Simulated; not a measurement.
Starting geometry of a relaxation: [AlH2]+ (intended: SMILES [AlH2+]), bond Al1-H2 stretched by 0.9 A.

```xyz
3

Al    -0.0544     0.2950    -0.0182
H      0.3864    -2.0865     0.1298
H     -0.3320     1.7914    -0.1116
```
Charge +1, spin multiplicity 1.

**Question.** Where does a relaxation with frozen-core CCSD(T)/def2-TZVP, restricted take it?

**Answer.** After 7 energy evaluations the energy has fallen by 47.0 kcal/mol and the intended bonds are there. Against the start: Newly counted as bonds: Al1–H2 (2.43 → 1.55 Å). The end point (D∞h): minimum.

Final geometry:
```xyz
3

Al     0.0000     0.0000     0.0000
H      0.2818    -1.5209     0.0947
H     -0.2818     1.5208    -0.0947
```

Bonds are judged by distance (1.2 times the sum of covalent radii, 1.32 for bridging hydrogen, 1.5 where pieces are held stiffly; atoms across a flat four-ring of two O, N, S or halogen bridges, and doubly bridged s-block atoms, are not joined).
